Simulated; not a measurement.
A set of 12 reactions (substitution), with CCSD(T)/CBS values in kJ/mol:

| reaction | ΔE |
| --- | --- |
| `CCC(Cl)CCl` + `[BH2][GaH][OH]` → `[BH2][GaH][O]CC` + `ClCCCl` | 58.0 |
| `O=C/C(F)=C/F` + H–F → `FC=C(F)F` + `C=O` | 86.5 |
| `CC[AsH][SiH3]` + `CC(=N)O` → `COC(C)=N` + `C[AsH][SiH3]` | 42.9 |
| `C[Si](C)(N)O` + `N[SiH](N)O` → `CN[SiH](N)O` + `C[SiH](N)O` | 91.6 |
| `CCC(C)F` + `N/C=C/C=O` → `CN/C=C/C=O` + `CCCF` | 46.5 |
| `C[SiH3]` + `C#C[SeH]` → `C#C[Se]C` + SiH₄ | 32.3 |
| `CC[Se][Hf]([Cl])([Cl])[Cl]` + `C[N](C)[Hf]([OH])([Cl])[N](C)C` → `CC[O][Hf]([Cl])([N](C)C)[N](C)C` + `[Cl][Hf]([Cl])([Cl])[SeH]` | 35.5 |
| `CCC(C)F` + `C[SiH](S)S` → `CS[SiH](C)S` + `CCCF` | 29.5 |
| `C/C([SiH3])=C\F` + H–F → `C/C(F)=C\F` + SiH₄ | 93.3 |
| `FCOC(F)[SiH3]` + `[SiH3]CS` → `FCSC[SiH3]` + `OC(F)[SiH3]` | -6.7 |
| `O=[CH][GeH2][SeH]` + `NC(F)[SiH3]` → `O=CNC(F)[SiH3]` + `[GeH3][SeH]` | -54.2 |
| `C#CC([SiH3])[SiH3]` + HI → `[SiH3]C([SiH3])I` + `C#C` | 15.3 |

Isolated molecules relaxed with PBE0-D4/def2-TZVP; ΔE leaves out vibrations. CCSD(T)/CBS is the MP2 limit (def2-TZVPP, def2-QZVPP) plus CCSD(T) − MP2 in def2-TZVPP, frozen cores. This one scheme is used for every species. Double bonds are as drawn, so ΔE can hold a change between cis and trans. DFT in def2-TZVPP. B3LYP here is the variant with VWN-RPA as its local correlation; programs differ in this. def2 core potentials past Kr. For As, Ga, Ge, Hf, I, Se outer-core shells are correlated without core-valence functions, which leaves a few kJ/mol of doubt a bond. Scalar relativity is left out up to krypton. Each species was taken in one conformer, which may not be the lowest. Close contacts that the SMILES don't draw, and that count in the energies: H···Hf 2.67 Å in `CC[Se][Hf]([Cl])([Cl])[Cl]`.

Task: Give the mean, mean absolute and largest difference (level minus CCSD(T)/CBS, kJ/mol) for: PBE-D4, r2SCAN-D4, PBE0-D4, B3LYP-D4, ωB97M-V, B2PLYP, PBE, PBE0, CCSD/def2-TZVPP, CCSD(T)/def2-TZVPP, HF/def2-QZVPP, MP2/def2-QZVPP, SCS-MP2/def2-QZVPP, HF/CBS(def2). (An estimate is asked.)

Result: The calculation gave: 
```csv
level,mean,mean absolute,largest
PBE-D4,-3.6,6.5,17.6
r2SCAN-D4,-2.3,5.9,18.3
PBE0-D4,-2.4,6.0,19.8
B3LYP-D4,-5.0,7.8,-18.2
ωB97M-V,-2.3,5.3,-15.7
B2PLYP,-3.9,6.6,-16.0
PBE,-4.7,7.9,-22.8
PBE0,-3.4,7.3,21.1
CCSD/def2-TZVPP,-1.6,5.4,11.1
CCSD(T)/def2-TZVPP,-1.1,3.9,8.3
HF/def2-QZVPP,-9.2,16.0,-30.5
MP2/def2-QZVPP,2.9,4.8,12.3
SCS-MP2/def2-QZVPP,-0.7,1.8,-3.4
HF/CBS(def2),-9.2,16.0,-30.4
```

The largest T1 diagnostic in the set is 0.016, for `N/C=C/C=O` (customary mark 0.02).

CCSD(T)/CBS is a level of theory with its own doubt, and the functionals carry their triple-zeta basis error, so these figures describe this set and don't rank the functionals.

Wall-clock times of runs on species here (2 to 28 atoms): PBE-D4/def2-TZVPP single point (44 runs), 0.2 to 40 s each on 2 to 11 threads, plus one NVIDIA H100 GPU for 6 of the runs; B3LYP-D4/def2-TZVPP single point (44 runs), 0.25 to 23 s each on 2 to 11 threads, plus one NVIDIA H100 GPU for 6 of the runs; MP2/def2-QZVPP single point (37 runs), 3.5 to 48 s each on 2 to 11 threads, plus one NVIDIA H100 GPU for 6 of the runs; PBE0-D4/def2-TZVP vibrational analysis (28 runs), 1.2 s to 4 min each on 2 to 4 threads, plus one NVIDIA H100 GPU for one of the runs. They ran on various AMD EPYC, Arm Neoverse and Intel Xeon processors (where recorded). Some hosts and some GPUs were shared, so the times are rough. The program was a development build.
